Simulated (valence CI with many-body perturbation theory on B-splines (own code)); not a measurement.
Results of a calculation; reference values are marked as such.
## Hyperfine factors and g values of No²¹⁺

Method: configuration interaction combined with many-body perturbation theory (CI+MBPT): three valence electrons over a frozen Dirac-Fock core [Xe] 4f14 5d10, radial functions for each j: 8 s, 8 p, 9 d, 9 f, 6 g, 3 h, 2 i, with the one-electron correlation potential Σ1, the two-electron term Σ2, the three-electron term Σ3, Breit, model QED; selected CI, second order for the rest, scaled by the run's own slope (own B-spline code, finite nucleus).

No measured levels were compared; by estimate terms of the open shell hold to a few per cent of their energy, and close levels can change places; configurations with another count of f electrons can be misplaced by thousands of cm⁻¹. Core correlation moves these levels by up to 12000 cm⁻¹, and in measured spectra 5 to 20 % of such shifts remained as error; rates that hang on mixing are uncertain with them.

A/g_I is the dipole constant over the nuclear g factor μ/I (μ in nuclear magnetons, uniformly magnetised nucleus), B/Q the quadrupole constant per barn. Both hold the static response of the core; the bare values leave it out. Large factors of s and p1/2 electrons are usually good to 5 to 10 %; those of open d and f shells near neutrality can be off by tens of per cent, and small factors of p3/2, d and f electrons come from cancelling terms and can be off by a factor of two or in sign, in half-filled shells by more. B is blank for J = 1/2, where it vanishes, and for nearly pure S terms. Energies count from the lowest level.

Levels are named by their leading jj configuration (3d3/2^4 stands for four electrons in 3d with j = 3/2), which in mixed levels can hold well under half, so a name can repeat and another be missing. Letters in brackets count levels of one name in rising energy.

| Level | E (cm⁻¹) | g | A/g_I (MHz) | A/g_I bare | B/Q (MHz/b) | B/Q bare |
| --- | --- | --- | --- | --- | --- | --- |
| (5f5/2 6s^2) J=5/2 | 0.0 | 0.855 | 2390 | 2670 | 4620 | 3560 |
| (5f7/2 6s^2) J=7/2 | 32080 | 1.141 | 1610 | 2040 | 5440 | 3860 |
| (5f5/2^2 6s) J=7/2 | 107980 | 0.695 | -88100 | -83200 | 3660 | 2780 |
| (5f5/2^2 6s) J=9/2 | 115200 | 0.984 | 79500 | 75500 | 3680 | 2770 |
| (5f5/2^2 6s) J=3/2 | 119710 | 0.479 | -161000 | -152000 | -1370 | -1000 |
| (5f5/2^2 6s) J=5/2 | 125330 | 1.048 | 140000 | 132000 | -1920 | -1420 |
| (5f5/2 5f7/2 6s) J=11/2 [a] | 139810 | 1.127 | 67000 | 63900 | 4690 | 3300 |
| (5f5/2 5f7/2 6s) J=9/2 [a] | 143460 | 1.090 | 14800 | 14700 | 2340 | 1570 |
| (5f5/2 5f7/2 6s) J=7/2 [a] | 144360 | 1.184 | 58000 | 55600 | -583 | -571 |
| (5f5/2 5f7/2 6s) J=9/2 [b] | 151720 | 1.043 | 20300 | 19600 | 2660 | 1930 |
| (5f5/2 5f7/2 6s) J=5/2 [a] | 153570 | 1.024 | -54200 | -50600 | -1030 | -861 |
| (5f5/2^2 6s) J=1/2 | 154530 | 2.434 | 722000 | 686000 |  |  |
| (5f5/2 5f7/2 6s) J=7/2 [b] | 155080 | 0.975 | -35600 | -33200 | 168 | 114 |
| (5f5/2 5f7/2 6s) J=13/2 | 157730 | 1.196 | 64500 | 61900 | 6660 | 4610 |
| (6s^2 6p1/2) J=1/2 | 158870 | 0.664 | 300000 | 285000 |  |  |
| (5f5/2 5f7/2 6s) J=3/2 [a] | 166800 | 1.376 | 19700 | 19700 | 1790 | 1210 |
| (5f5/2 5f7/2 6s) J=5/2 [b] | 167030 | 1.268 | 132000 | 125000 | -2440 | -1850 |
| (5f5/2 5f7/2 6s) J=11/2 [b] | 169230 | 1.001 | -54800 | -51100 | 7950 | 5690 |
| (5f5/2 5f7/2 6s) J=3/2 [b] | 175230 | 1.228 | 77900 | 74200 | -1470 | -1050 |
| (5f7/2^2 6s) J=9/2 | 179650 | 1.200 | 92100 | 87500 | -43.0 | 18.8 |
| (5f7/2^2 6s) J=13/2 | 184780 | 1.108 | 65000 | 61700 | 9210 | 6680 |
| (5f5/2 5f7/2 6s) J=1/2 | 185400 | 0.955 | -170000 | -162000 |  |  |
| (5f7/2^2 6s) J=7/2 | 189650 | 1.076 | -83500 | -78000 | -874 | -660 |
| (5f7/2^2 6s) J=11/2 | 190760 | 1.014 | -59200 | -55500 | 7390 | 5300 |
| (5f7/2^2 6s) J=5/2 | 199160 | 1.338 | 164000 | 156000 | -3350 | -2320 |
| (5f7/2^2 6s) J=3/2 | 209070 | 1.176 | -152000 | -141000 | -2760 | -1980 |
| (5f5/2^3) J=9/2 | 239090 | 0.790 | 3710 | 3110 | 734 | 600 |
| (5f7/2^2 6s) J=1/2 | 241700 | 1.944 | 819000 | 774000 |  |  |
| (5f5/2 6s 6p1/2) J=5/2 [a] | 257520 | 0.719 | -46100 | -43300 | 2990 | 2020 |
| (5f5/2^3) J=3/2 | 258660 | 0.761 | 3540 | 2780 | -400 | -347 |
| (5f5/2^2 5f7/2) J=11/2 [a] | 264860 | 0.975 | 2150 | 2370 | 1480 | 1010 |
| (5f5/2^3) J=5/2 | 271330 | 0.779 | 3840 | 3100 | 801 | 604 |
| (5f5/2 6s 6p1/2) J=7/2 | 275880 | 1.014 | 152000 | 144000 | -3620 | -4100 |
| (5f5/2^2 5f7/2) J=9/2 [a] | 277140 | 1.008 | 1950 | 2460 | -1420 | -1080 |
| (5f5/2^2 5f7/2) J=13/2 | 280690 | 1.050 | 1550 | 2230 | 3400 | 2290 |
| (5f5/2 6s 6p1/2) J=3/2 | 281630 | 0.632 | -219000 | -207000 | -550 | -952 |
| (5f5/2^2 5f7/2) J=3/2 [a] | 282940 | 1.374 | -1220 | 939 | -1080 | -885 |
| (5f5/2^2 5f7/2) J=5/2 [a] | 283270 | 0.955 | 2290 | 2300 | -2880 | -2130 |
| (5f5/2 6s 6p1/2) J=5/2 [b] | 283340 | 1.065 | 104000 | 98900 | 8060 | 6930 |
| (5f5/2^2 5f7/2) J=7/2 [a] | 285010 | 1.013 | 1910 | 2410 | -3070 | -2260 |

Cost: the run behind this took 2.8 min of wall time on one thread of Intel Xeon at 2.3 GHz. The host was shared, so the time is rough.
